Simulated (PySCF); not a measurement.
Intended: C8H12, charge +1, doublet, geometry from GFN2-xTB (a state made from the parent by changing its charge; the spin is typed, not shown lowest), B3LYP/STO-3G run with PySCF.

PySCF was given this input:
```python
from pyscf import gto, scf, dft

mol = gto.M(
    atom='''
C    -0.650118   -1.719502   -0.138704
C     0.699814   -1.664786   -0.132598
C     1.518393   -0.527560   -0.587468
C     1.514462    0.524312    0.600382
C     0.702224    1.663284    0.138568
C    -0.647591    1.720892    0.133179
C    -1.559162    0.611013    0.489579
C    -1.556242   -0.607677   -0.502844
H    -1.121948   -2.637151    0.186420
H     1.246164   -2.484115    0.318688
H     1.119944   -0.066997   -1.491422
H     2.547913   -0.827088   -0.771930
H     2.543012    0.821636    0.793606
H     1.107344    0.064612    1.500906
H     1.254151    2.481437   -0.308042
H    -1.114669    2.639546   -0.195943
H    -1.284614    0.218563    1.472581
H    -2.579019    0.987743    0.536796
H    -1.272493   -0.215824   -1.483469
H    -2.576464   -0.982222   -0.558747
''',
    basis='sto-3g',
    charge=1,
    verbose=5,
)

mf = dft.UKS(mol)
mf.xc = 'b3lyp'
mf.kernel()
```

Output, abridged:

```
Traceback (most recent call last):
  File "input.py", line 3, in <module>
  File "site-packages/pyscf/gto/mole.py", line 119, in M
  File "site-packages/pyscf/gto/mole.py", line 2604, in build
  File "site-packages/pyscf/gto/mole.py", line 2392, in nelec
RuntimeError: Electron number 59 and spin 0 are not consistent
Note mol.spin = 2S = Nalpha - Nbeta, not 2S+1
```

**Question.** What went wrong, and how is it mended?

**Answer.** spin was left out for an open shell. The program stops before any SCF cycle: `RuntimeError: Electron number 59 and spin 0 are not consistent`. Mend: spin=1.
```diff
     charge=1,
+    spin=1,
 )
```
The mended run converges to -308.00352 Eh.
